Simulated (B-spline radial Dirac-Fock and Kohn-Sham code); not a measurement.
Method: Dirac-Fock densities. Computed with a radial atomic solver.

Question: This computed X-ray form factor belongs to an atom or ion in its tabulated ground configuration. Which?

```
sin θ/λ (Å⁻¹)      f₀
          0.1  49.810
         0.25  48.833
          0.8  39.800
          0.9  37.653
          1.1  33.332
          1.2  31.244
          1.4  27.378
            2  19.160
            4   9.822
```

Answer: Bk⁴⁷⁺, with 50 electrons in [Kr] 4d10 4f4. f₀ tends to the number of electrons as s goes to zero, which the first rows give only roughly, and the rate of fall reflects the nuclear charge, 97.
